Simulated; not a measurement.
Reactions of F$_{2}$HInO (`[OH][In]([F])[F]`).

Program: an electronic-structure code. Geometries: PBE0-D4/def2-TZVP. ΔE: electronic, gas phase. CBS: MP2 limit from def2 TZ/QZ plus the TZ coupled-cluster correction, frozen cores. This one scheme is used for every species. Functionals use def2-TZVPP. Elements past krypton have def2 core potentials. For I, In outer-core shells are correlated without core-valence functions, which leaves a few kJ/mol of doubt a bond. One conformer a species, not always the lowest.

```
                                                               reaction  ωB97M-V (eV)  CCSD(T)/CBS(def2) (eV)
                    `[OH][In]([F])[F]` + H₂S → `[F][In]([F])[SH]` + H₂O         -0.77                   -0.77
                      `[OH][In]([F])[F]` + HI → `[F][In]([F])[I]` + H₂O         -1.26                   -1.31
                    `[OH][In]([F])[F]` + HCl → `[F][In]([F])[Cl]` + H₂O         -0.89                   -0.87
`[OH][In]([F])[F]` + tert-butylamine → `CC(C)(C)[NH][In]([F])[F]` + H₂O          0.02                   -0.08
```

Largest T1 diagnostic: 0.018, for `[OH][In]([F])[F]`.

Wall times of runs on species here: PBE0-D4/def2-TZVP vibrational analysis (9 runs), 0.8 s to 5.1 min each. They ran on 2 to 4 threads of various Arm Neoverse and Intel Xeon processors (where recorded). Some shared hosts; development build.
